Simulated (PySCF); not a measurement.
**A computed series MOF**

Computed with PySCF 2.14.0, PBE0, def2-SVP on the ligands, density fitting, scalar-relativistic core potentials, no spin-orbit coupling, vacuum. Each member is relaxed from one template within its symmetry. Distances are means of the shortest metal–ligand contacts, charges and spins Mulliken's. lcecp potentials hold a fixed number of 4f electrons in the core, out of states, spins and gaps.

```tsv
metal	basis on the metal	point group	M–O (Å)	M–F (Å)	charge on M (e)	dipole (D)	strongest infrared band, degenerate modes summed (cm⁻¹)	unstable modes (below −25 cm⁻¹)
La	def2-SVP with ECP46	Cs	1.941	2.158	0.89	7.64	803	0
Nd	lcecp-1-SVP with ECP49	Cs	1.857	2.085	0.87	7.39	827	0
Eu	lcecp-1-SVP with ECP52	Cs	1.846	2.063	0.90	7.56	826	0
Tm	lcecp-1-SVP with ECP58	Cs	1.807	1.995	0.90	7.58	839	0
Lu	def2-SVP with ECP28	Cs	1.792	1.953	1.03	7.48	865	0
Ac	Stuttgart RSC 1997 with ECP60	Cs	1.966	2.200	0.90	7.70	760	0
```

Question: What does the calculation give for Dy, lcecp-1-SVP with ECP55?

Answer: point group: Cs, M–O (Å): 1.825, M–F (Å): 2.029, charge on M (e): 0.90, dipole (D): 7.59, strongest infrared band, degenerate modes summed (cm⁻¹): 833, unstable modes (below −25 cm⁻¹): 0.
```xyz
3

Dy    0.0288    0.0000   -0.3311
O     1.5280    0.0000    0.7097
F    -1.6620    0.0000    0.7911
```

From Nd to Tm the M–O distance shrinks by 0.05 Å, the lanthanide contraction.

One start shape was tried for each, so a minimum needn't be the lowest isomer.

Time and hardware: 21 timed runs behind this (inputs of 3 atoms) needed 2.8 to 60 s of wall time each (median 9.2 s), on 2 threads of various Arm Neoverse and Intel Xeon processors. The hosts were shared with other jobs, which can slow a run.
